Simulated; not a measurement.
U34+, configuration [Kr] 4d10 4f12 (the NIST ground configuration). Calculated with a radial shooting solver on a logarithmic mesh with Libxc functionals: Dirac Kohn-Sham, LB94 model potential, spin-unpolarised, spherical densities, finite nucleus; open shells fill j = l - 1/2 first; Fermi nuclear charge, rms radius 5.8571 fm.

Radial electron density D(r) = 4 pi r^2 rho(r):

| r (bohr) | D(r) (e/bohr) |
|---|---|
| 0.0007065 | 14.36 |
| 0.000803 | 17.10 |
| 0.00092 | 20.52 |
| 0.001046 | 24.29 |
| 0.001188 | 28.65 |
| 0.001351 | 33.66 |
| 0.001535 | 39.37 |
| 0.001745 | 45.83 |
| 0.001983 | 53.06 |
| 0.002254 | 61.05 |
| 0.002582 | 70.33 |
| 0.002935 | 79.70 |
| 0.003336 | 89.53 |
| 0.003791 | 99.57 |
| 0.004309 | 109.5 |
| 0.004897 | 118.9 |
| 0.005566 | 127.4 |
| 0.006326 | 134.4 |
| 0.007247 | 139.7 |
| 0.008237 | 142.3 |
| 0.009362 | 142.4 |
| 0.01064 | 140.2 |
| 0.01209 | 136.2 |
| 0.01374 | 131.3 |
| 0.01562 | 127.0 |
| 0.01775 | 124.8 |
| 0.02034 | 126.4 |
| 0.02312 | 132.4 |
| 0.02628 | 142.5 |
| 0.02986 | 155.1 |
| 0.03394 | 167.2 |
| 0.03858 | 175.4 |
| 0.04384 | 177.0 |
| 0.04983 | 171.1 |
| 0.05709 | 159.2 |
| 0.06489 | 147.9 |
| 0.07375 | 142.4 |
| 0.08382 | 145.9 |
| 0.09526 | 156.5 |
| 0.1083 | 167.3 |
| 0.1231 | 169.6 |
| 0.1399 | 158.3 |
| 0.1602 | 135.0 |
| 0.1821 | 113.0 |
| 0.207 | 101.4 |
| 0.2352 | 102.9 |
| 0.2674 | 110.6 |
| 0.3039 | 113.3 |
| 0.3454 | 103.5 |
| 0.3925 | 81.71 |
| 0.4497 | 53.42 |
| 0.5111 | 30.06 |
| 0.5809 | 14.10 |
| 0.6603 | 5.430 |
| 0.7504 | 1.684 |
| 0.8529 | 0.4111 |
| 0.9694 | 0.07680 |
| 1.102 | 0.01061 |
| 1.262 | 0.0008890 |

D(r) has 4 maxima, at r = 0.00885, 0.0421, 0.118, 0.294 bohr, and minima at 0.0182, 0.0749, 0.217 bohr, inside which lie 2.08, 10.96, 30.70 electrons.

Run time: the run behind this took 0.27 s (wall time) on one thread (processor not recorded).
